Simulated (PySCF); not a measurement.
Tautomers of O=C1CC=CC1. All species are isolated molecules in the gas phase. One relaxed conformer stands for each flexible species; it need not be the lowest. Strings in code marks are SMILES.

Method: ωB97X-D3(BJ)/def2-TZVP // B3LYP-D3(BJ)/def2-TZVP run with PySCF 2.14.0. Excitations are Tamm–Dancoff values on a coarser integration grid. The basis has no diffuse functions, so Rydberg states are missing or too high.

```json
[
 {"species": "`O=C1CC=CC1`", "HOMO–LUMO gap (eV)": "11.38", "S1 excitation (TDA) (eV)": "4.41", "T1 excitation (TDA) (eV)": "3.88", "S1 oscillator strength": "0.000", "HOMO (eV)": "-9.65"},
 {"species": "`O=C1C=CCC1`", "HOMO–LUMO gap (eV)": "10.45", "S1 excitation (TDA) (eV)": "4.14", "T1 excitation (TDA) (eV)": "3.67", "S1 oscillator strength": "0.000", "HOMO (eV)": "-9.58"},
 {"species": "`C1C=CCC=1O` (H–O–C–C torsion 180°)", "HOMO–LUMO gap (eV)": "9.90", "S1 excitation (TDA) (eV)": "5.20", "T1 excitation (TDA) (eV)": "3.09", "S1 oscillator strength": "0.139", "HOMO (eV)": "-7.97"}
]
```
